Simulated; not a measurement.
All-electron atom: the cerium ion Ce2+ in [Kr] 4d10 4f2 5s1 5p6 5f1 (not the ground configuration).

All-electron calculation, Dirac Kohn-Sham, XLYP, spin-unpolarised, spherical densities, finite nucleus; open shells fill j = l - 1/2 first; Fermi nuclear charge, rms radius 4.8771 fm. Program: a radial shooting solver on a logarithmic mesh with Libxc functionals.

Energy parts (hartree):
| part | energy |
|---|---|
| total | -8863.8371 |
| kinetic | 9508.9279 |
| electron-nucleus | -21558.2471 |
| Hartree | 3396.6137 |
| exchange-correlation | -211.1316 |

Orbitals (lengths in bohr, moments of r in powers of bohr; <r^-3> diverges for s and p1/2):
orbital  occ.  eigenvalue (hartree)      <r>  <r^-3>   <1/r>      <r^4>
1s1/2       2             -1479.360  0.02457       -   63.35  1.775e-06
2s1/2       2             -237.2189   0.1047       -   14.93  0.0002921
2p1/2       2             -224.0282  0.08793       -   14.92  0.0001837
2p3/2       4             -207.6048  0.09413    7091   13.51  0.0002291
3s1/2       2             -51.44511   0.2783       -   5.389    0.01191
3p1/2       2             -45.85527   0.2680       -   5.303    0.01108
3p3/2       4             -42.62735   0.2802    1431   4.952    0.01310
3d3/2       4             -32.84792   0.2513   234.8   4.818    0.01003
3d5/2       6             -32.15429   0.2551   213.5   4.729    0.01056
4s1/2       2             -10.81218   0.6386       -   2.229     0.3089
4p1/2       2              -8.73946   0.6579       -   2.124     0.3637
4p3/2       4              -8.05042   0.6856   306.3   2.008     0.4284
4d3/2       4              -4.65068   0.7434   41.43   1.786     0.6725
4d5/2       6              -4.53081   0.7533   37.30   1.757     0.7090
5s1/2       1              -2.09877    1.517       -  0.8756      9.716
5p1/2       2              -1.53118    1.691       -  0.7778      15.60
5p3/2       4              -1.42838    1.766   45.52  0.7393      18.54
4f5/2       2              -0.76285    1.122   4.074   1.185      7.069
4f7/2       0              -0.75138    1.133   3.959   1.174      7.387
5d3/2       0              -0.67788    2.434   3.681  0.5276      74.73
5d5/2       0              -0.66737    2.467   3.307  0.5201      78.62
6s1/2       0              -0.60161    3.545       -  0.3622      277.8
5f5/2       1              -0.22412    5.659  0.1648  0.2248       2025
5f7/2       0              -0.22366    5.675  0.1645  0.2246       2046

The highest occupied level is 5f5/2 at -6.099 eV. The configuration is held as typed, so some empty levels lie below it. The density falls to 0.001 e/bohr^3 at r = 4.17 bohr. Summed over all electrons, <r^2> = 74.84 bohr^2, which gives a Langevin (diamagnetic) susceptibility term of -59.3 x 10^-6 cm^3/mol. The electron density at the nucleus is 3.83e+05 e/bohr^3.

Run time: the run behind this took 0.23 s of wall time on one thread of Arm Neoverse N1. The host was shared with other jobs, which can slow a run.
